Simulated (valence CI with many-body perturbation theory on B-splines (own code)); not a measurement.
Results of a calculation; reference values are marked as such.
Hyperfine factors and g values of Cn LXIV

Level of theory: valence CI with perturbative core correlation (CI+MBPT): three valence electrons over a frozen Dirac-Fock core [Kr] 4d10, radial functions for each j: 7 s, 7 p, 7 d, 7 f, 4 g, 2 h, with the one-electron correlation potential Σ1, the two-electron term Σ2, the three-electron term Σ3, Breit, model QED; selected CI, second order for the rest, scaled by the run's own slope (own B-spline code, finite nucleus).

No measured spectrum was set against this ion. As an estimate, large intervals hold to a few tenths of a per cent, small ones and those within an open d or f shell to about a per cent. The list stops below the first excitations out of the core. Only levels of the ground parity were solved; by the run's estimate the other parity begins above the list, which can be wrong where configurations are misplaced. The start configuration was taken from a lighter ion of the sequence.

A/g_I is the dipole constant over the nuclear g factor μ/I (μ in nuclear magnetons, uniformly magnetised nucleus), B/Q the quadrupole constant per barn. Both hold the static response of the core; the bare values leave it out. Large factors of s and p1/2 electrons are usually good to 5 to 10 %; those of open d and f shells near neutrality can be off by tens of per cent, and small factors of p3/2, d and f electrons come from cancelling terms and can be off by a factor of two or in sign, in half-filled shells by more. B is blank for J = 1/2, where it vanishes, and for nearly pure S terms. Energies count from the lowest level.

Levels are named by their leading jj configuration (3d3/2^4 stands for four electrons in 3d with j = 3/2), which in mixed levels can hold well under half, so a name can repeat and another be missing. Letters in brackets count levels of one name in rising energy.

| Level | E (cm⁻¹) | g | A/g_I (MHz) | A/g_I bare | B/Q (MHz/b) | B/Q bare |
| --- | --- | --- | --- | --- | --- | --- |
| (4f5/2^3) J=9/2 | 0 | 0.821 | 29700 | 29400 | 2230 | 2030 |
| (4f5/2^3) J=3/2 | 82556 | 0.816 | 29900 | 29500 | -1170 | -1060 |
| (4f5/2^3) J=5/2 | 137130 | 0.816 | 29800 | 29500 | 1390 | 1270 |
| (4f5/2^2 4f7/2) J=11/2 [a] | 341780 | 0.975 | 22100 | 22700 | 9870 | 8610 |
| (4f5/2^2 4f7/2) J=9/2 [a] | 382440 | 0.983 | 22200 | 22900 | -9290 | -8370 |
| (4f5/2^2 4f7/2) J=13/2 | 414250 | 0.986 | 22000 | 22700 | 36300 | 32300 |
| (4f5/2^2 4f7/2) J=5/2 [a] | 415970 | 1.000 | 20600 | 21200 | -20100 | -18100 |
| (4f5/2^2 4f7/2) J=3/2 [a] | 419280 | 1.226 | 10300 | 12400 | -12300 | -11300 |
| (4f5/2^2 4f7/2) J=7/2 [a] | 419310 | 0.977 | 22400 | 23100 | -23100 | -20700 |
| (4f5/2^2 4f7/2) J=15/2 | 450640 | 0.999 | 21600 | 22500 | 61500 | 54600 |
| (4f5/2^2 4f7/2) J=7/2 [b] | 459600 | 1.063 | 17400 | 18400 | 9480 | 8120 |
| (4f5/2^2 4f7/2) J=5/2 [b] | 480120 | 1.068 | 17900 | 19100 | 23600 | 21300 |
| (4f5/2^2 4f7/2) J=1/2 | 480710 | 0.208 | 64200 | 61400 |  |  |
| (4f5/2^2 4f7/2) J=3/2 [b] | 481490 | 1.028 | 20400 | 21400 | 7640 | 7020 |
| (4f5/2^2 4f7/2) J=11/2 [b] | 483390 | 1.024 | 19900 | 20800 | 23800 | 20700 |
| (4f5/2^2 4f7/2) J=9/2 [b] | 518900 | 1.044 | 18800 | 19800 | 27700 | 24500 |
| (4f5/2^2 4f7/2) J=7/2 [c] | 648680 | 1.169 | 13300 | 15100 | 58500 | 52000 |
| (4f5/2 4f7/2^2) J=13/2 [a] | 713790 | 1.057 | 17600 | 18500 | 20800 | 18300 |
| (4f5/2 4f7/2^2) J=9/2 [a] | 758360 | 1.064 | 18100 | 19200 | -14800 | -13100 |
| (4f5/2 4f7/2^2) J=15/2 | 769190 | 1.069 | 17500 | 18600 | 41900 | 36900 |
| (4f5/2 4f7/2^2) J=11/2 [a] | 770430 | 1.097 | 15600 | 16800 | 2990 | 2190 |
| (4f5/2 4f7/2^2) J=7/2 [a] | 773710 | 1.072 | 16900 | 17900 | -22600 | -20100 |
| (4f5/2 4f7/2^2) J=3/2 [a] | 785740 | 1.294 | 4990 | 7010 | -4100 | -3460 |
| (4f5/2 4f7/2^2) J=5/2 [a] | 810880 | 1.161 | 12700 | 14300 | -24800 | -22200 |
| (4f5/2 4f7/2^2) J=9/2 [b] | 810910 | 1.112 | 14500 | 15600 | 14100 | 12300 |
| (4f5/2 4f7/2^2) J=1/2 | 831640 | 0.432 | 50400 | 48200 |  |  |
| (4f5/2 4f7/2^2) J=11/2 [b] | 832910 | 1.069 | 17900 | 19100 | 7810 | 6880 |
| (4f5/2 4f7/2^2) J=13/2 [b] | 836350 | 1.043 | 18900 | 19900 | 29800 | 26800 |
| (4f5/2 4f7/2^2) J=17/2 | 845220 | 1.048 | 18500 | 19400 | 78500 | 69800 |
| (4f5/2 4f7/2^2) J=3/2 [b] | 855700 | 0.994 | 21400 | 22100 | 19900 | 17500 |
| (4f5/2 4f7/2^2) J=5/2 [b] | 869330 | 0.960 | 23900 | 24600 | -1860 | -1370 |
| (4f5/2 4f7/2^2) J=7/2 [b] | 884820 | 1.217 | 7920 | 9310 | 50800 | 45100 |
| (4f5/2 4f7/2^2) J=9/2 [c] | 917810 | 1.050 | 19100 | 20300 | 13900 | 12600 |
| (4f5/2 4f7/2^2) J=7/2 [c] | 949480 | 1.028 | 20800 | 21900 | 15800 | 14100 |
| (4f5/2 4f7/2^2) J=5/2 [c] | 1049200 | 0.939 | 25700 | 26500 | 51100 | 45400 |
| (4f7/2^3) J=15/2 | 1106900 | 1.107 | 14600 | 15700 | 32500 | 28700 |
| (4f7/2^3) J=9/2 | 1146800 | 1.122 | 14300 | 15500 | -16600 | -14500 |
| (4f7/2^3) J=11/2 | 1174800 | 1.123 | 14300 | 15500 | 5620 | 5000 |
| (4f7/2^3) J=3/2 | 1181600 | 1.110 | 14500 | 15600 | -23800 | -21000 |
| (4f7/2^3) J=5/2 | 1268300 | 1.063 | 16100 | 16800 | 40300 | 35500 |

The calculation behind this needed 37 s of wall time on one thread of Intel Xeon at 2.3 GHz. The host was shared, so the time is rough.
